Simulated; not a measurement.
Harmonic frequencies (cm⁻¹) at PBE0-D4/def2-TZVP from the program: 107, 126, 133, 157, 195, 363, 393, 411, 537, 546, 617, 713, 1540, 3557, 3666.

Each molecule was computed in one conformer, which needn't be the lowest.

**Question.** Which molecule is it?
A. `[NH]=[Ta]([NH2])([F])[F]`
B. `[NH2][Ta](=[S])([Cl])[Cl]`
C. `[NH2][Ta](=[O])([OH])[F]`
D. `[OH][Ta]([OH])([F])=[S]`

**Answer.** B.

Wall times of runs on species here: PBE0-D4/def2-TZVP vibrational analysis (4 runs), 72 s to 2.5 min each. They ran on 2 to 4 threads of various AMD EPYC and Arm Neoverse processors (where recorded), plus one NVIDIA H100 GPU for one of the runs. Some shared hosts and GPUs; development build.
